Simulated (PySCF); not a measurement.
These are PBE-D3(BJ)/def2-TZVPD // PBE0-D3(BJ)/def2-TZVPD (PySCF 2.14.0) values and carry that method's errors. All species are isolated molecules in the gas phase. 

Reference species (SMILES): `B[B-][SiH3]` (charge -1, multiplicity 3).

- highest occupied spin orbital = 1.27 eV

Changed species: `[C-]#[N+][B-][SiH3]` (X = isocyano, multiplicity 3; the reference has X = boryl, multiplicity 3).

Give the shifts of the highest occupied spin orbital.

the highest occupied spin orbital falls by 0.35 eV, to 0.92 eV. In both anions this level lies above zero: the electron is unbound at this level of theory and is held by the finite basis, so both values and their shift depend on the basis set.
